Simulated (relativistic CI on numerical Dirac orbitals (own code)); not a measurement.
**Level scheme of Am³⁵⁺**

Computed by Dirac-Coulomb-Breit CI, orbitals from a KLI potential per configuration, model QED, unscaled Slater integrals (own radial code, finite nucleus).

Configurations in the expansion (outside the closed core [Ar] 3d10 4s2): 4p6 4d10 4f14, 4p6 4d10 4f13 5s, 4p6 4d10 4f12 5s2, 4p6 4d10 4f13 5p, 4p6 4d10 4f12 5s 5p, 4p6 4d10 4f13 5d, 4p6 4d10 4f12 5p2, 4p6 4d10 4f12 5s 5d, 4p6 4d9 4f14 5s, 4p6 4d9 4f13 5s2, 4p6 4d10 4f12 5p 5d, 4p6 4d10 4f13 5f, 4p6 4d9 4f13 5s 5p, 4p6 4d10 4f13 6s, 4p6 4d9 4f14 5p, 4p6 4d10 4f12 5d2, 4p6 4d10 4f13 5g, 4p6 4d10 4f13 6p, 4p6 4d9 4f13 5p2, 4p6 4d9 4f13 5s 5d, 4p6 4d8 4f14 5s2, 4p6 4d10 4f13 6d, 4p5 4d10 4f13 5s2, 4p6 4d9 4f14 5d, 4p6 4d9 4f13 5p 5d, 4p6 4d10 4f13 6f, 4p6 4d8 4f14 5s 5p, 4p5 4d10 4f14 5s, 4p6 4d10 4f13 7s, 4p5 4d10 4f13 5s 5p, 4p6 4d10 4f13 7p, 4p6 4d9 4f13 5d2, 4p6 4d9 4f14 5f, 4p6 4d8 4f14 5p2, 4p5 4d10 4f13 5p2, 4p6 4d8 4f14 5s 5d. Levels of other configurations are missing.

```
No.        Configuration  Term  J   E (eV)    %  Next component (%)           jj configuration (%)
  1        4p6 4d10 4f14    1S  0    0.000  100                                       closed (100)
  2     4p6 4d10 4f13 5s   3F°  4  194.518  100                                   4f7/2^7 5s (100)
  3     4p6 4d10 4f13 5s   1F°  3  195.427   51              49 3F°               4f7/2^7 5s (100)
  4     4p6 4d10 4f13 5s   3F°  2  208.531  100                           4f5/2^5 4f7/2^8 5s (100)
  5     4p6 4d10 4f13 5s   3F°  3  209.324   51              49 1F°       4f5/2^5 4f7/2^8 5s (100)
  6     4p6 4d10 4f13 5p    3D  3  269.738   57               28 3F            4f7/2^7 5p1/2 (100)
  7     4p6 4d10 4f13 5p    3G  4  270.418   43               34 1G            4f7/2^7 5p1/2 (100)
  8     4p6 4d10 4f13 5p    3G  3  283.902   75               18 1F    4f5/2^5 4f7/2^8 5p1/2 (100)
  9     4p6 4d10 4f13 5p    3F  2  285.234   42               33 1D    4f5/2^5 4f7/2^8 5p1/2 (100)
 10     4p6 4d10 4f13 5p    3G  5  362.774  100                                4f7/2^7 5p3/2 (100)
 11     4p6 4d10 4f13 5p    1D  2  363.095   52               46 3D             4f7/2^7 5p3/2 (99)
 12     4p6 4d10 4f13 5p    1F  3  364.635   43               38 3D            4f7/2^7 5p3/2 (100)
 13     4p6 4d10 4f13 5p    3F  4  366.222   72               25 1G            4f7/2^7 5p3/2 (100)
 14     4p6 4d10 4f13 5p    3D  1  375.160  100                        4f5/2^5 4f7/2^8 5p3/2 (100)
 15     4p6 4d10 4f13 5p    3G  4  377.555   53               42 1G    4f5/2^5 4f7/2^8 5p3/2 (100)
 16     4p6 4d10 4f13 5p    3F  2  378.754   56               30 3D     4f5/2^5 4f7/2^8 5p3/2 (99)
 17     4p6 4d10 4f13 5p    3F  3  379.997   49               26 1F    4f5/2^5 4f7/2^8 5p3/2 (100)
 18    4p6 4d10 4f12 5s2    3H  6  398.176   94                5 1I                   4f7/2^6 (97)
 19    4p6 4d10 4f12 5s2    3F  4  399.783   60               36 1G                   4f7/2^6 (99)
 20    4p6 4d10 4f12 5s2    1D  2  405.585   52               24 3F                   4f7/2^6 (96)
 21    4p6 4d10 4f12 5s2    3H  5  411.582   99                               4f5/2^5 4f7/2^7 (99)
 22    4p6 4d10 4f12 5s2    3F  4  413.499   36               35 1G           4f5/2^5 4f7/2^7 (99)
 23    4p6 4d10 4f12 5s2    3F  3  414.028   99                               4f5/2^5 4f7/2^7 (99)
 24    4p6 4d10 4f12 5s2    3P  0  414.959   66               33 1S                   4f7/2^6 (94)
 25    4p6 4d10 4f12 5s2    3P  2  419.292   57               42 3F           4f5/2^5 4f7/2^7 (90)
 26    4p6 4d10 4f12 5s2    1I  6  421.062   94                5 3H           4f5/2^5 4f7/2^7 (97)
 27    4p6 4d10 4f12 5s2    3P  1  422.955   99                               4f5/2^5 4f7/2^7 (99)
 28    4p6 4d10 4f12 5s2    3H  4  426.602   67               28 1G           4f5/2^4 4f7/2^8 (99)
 29    4p6 4d10 4f12 5s2    1D  2  432.011   47               33 3F           4f5/2^4 4f7/2^8 (94)
 30    4p6 4d10 4f12 5s2    1S  0  444.936   66               33 3P           4f5/2^4 4f7/2^8 (94)
 31   4f12(3H) 5s<4H> 5p   5G°  6  464.557   41              20 5H°          4f7/2^6 5s 5p1/2 (97)
 32   4f12(1G) 5s<2G> 5p   3G°  4  466.356   21              20 5D°         4f7/2^6 5s 5p1/2 (100)
 33   4f12(3H) 5s<4H> 5p   3I°  7  470.046   44              28 5H°          4f7/2^6 5s 5p1/2 (96)
 34   4f12(3H) 5s<2H> 5p   3I°  6  470.346   26              23 3H°          4f7/2^6 5s 5p1/2 (96)
 35   4f12(3H) 5s<2H> 5p   3G°  5  470.649   37              21 3H°          4f7/2^6 5s 5p1/2 (95)
 36   4f12(3F) 5s<4F> 5p   3G°  5  471.736   37              17 5F°          4f7/2^6 5s 5p1/2 (99)
 37   4f12(3F) 5s<2F> 5p   3F°  3  471.984   25              21 3G°          4f7/2^6 5s 5p1/2 (98)
 38  4p6 4d10 4f12 5s 5p   3F°  4  472.017   23              21 3H°          4f7/2^6 5s 5p1/2 (98)
 39   4f12(1D) 5s<2D> 5p   3F°  2  472.260   27              27 3D°          4f7/2^6 5s 5p1/2 (96)
 40   4f12(1D) 5s<2D> 5p   3D°  1  477.265   44              18 3P°          4f7/2^6 5s 5p1/2 (93)
 41   4f12(1D) 5s<2D> 5p   3F°  3  477.623   28              24 3D°          4f7/2^6 5s 5p1/2 (94)
 42   4f12(1D) 5s<2D> 5p   3F°  2  477.750   24              18 3P°          4f7/2^6 5s 5p1/2 (87)
 43     4p6 4d10 4f13 5d   3P°  2  477.994   62              24 3D°             4f7/2^7 5d3/2 (90)
 44   4f12(3H) 5s<4H> 5p   5I°  5  478.542   28              19 3G°  4f5/2^5 4f7/2^7 5s 5p1/2 (98)
 45   4f12(1G) 5s<2G> 5p   3G°  4  480.083   23              13 5G°  4f5/2^5 4f7/2^7 5s 5p1/2 (98)
```

Energies count from the lowest computed level; ° marks odd parity. Percentages are summed over parent terms; the parents shown are those of the largest component, closed shells are left out there, and <> holds an intermediate term. Filled j subshells are mostly left out of the jj labels.

The mean weight of the leading LS term, summed over parents, in these 45 levels is 57 %, and that of the leading jj configuration (from the same eigenvectors) 97 %, so the LS labels are nominal.

At this charge energies of transitions that change n are usually good to better than 1 %, and those within a shell (Δn = 0) to a few per cent.

LS names give the leading component of a level, which can be under half, so a name can repeat, a term be missing and a line seem to break the LS rules.

Run time: the run behind this took 12 s of wall time on one thread (processor not recorded).
